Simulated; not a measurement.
The multiplicity was assumed; other spin states weren't computed. def2 core potentials replace the inner electrons of Ta. The geometry has D6h symmetry (within 0.05 Å) and had no frequency check at the DFT level, so a distortion to lower symmetry isn't ruled out.

B3LYP has the VWN-RPA correlation part, as in Gaussian. 

**Ta@Si12 (charge 0, multiplicity 2)**

Calculation: B3LYP-D3(BJ)/def2-TZVP // r2SCAN-D4/def2-SVP.

```json
{
 "highest_occupied_spin_orbital": "-6.18 eV",
 "dipole_moment": "0.00 D",
 "charge on the central atom (Mulliken)": "1.19 e",
 "total_energy": "-3531.3659 Ha",
 "cost": "very roughly 60 core-minutes"
}
```

```xyz
13

Ta     0.0000     0.0000     0.0000
Si     2.4172    -0.0026     1.1979
Si     1.2097     2.0898     1.2024
Si    -1.2059     2.0911     1.2051
Si    -2.4139    -0.0009     1.2036
Si    -1.2071    -2.0940     1.1990
Si     1.2086    -2.0943     1.1962
Si     2.4147     0.0013    -1.2035
Si     1.2070     2.0932    -1.1990
Si    -1.2088     2.0943    -1.1963
Si    -2.4172     0.0025    -1.1977
Si    -1.2101    -2.0900    -1.2025
Si     1.2057    -2.0901    -1.2052
```
Charge 0, spin multiplicity 2.
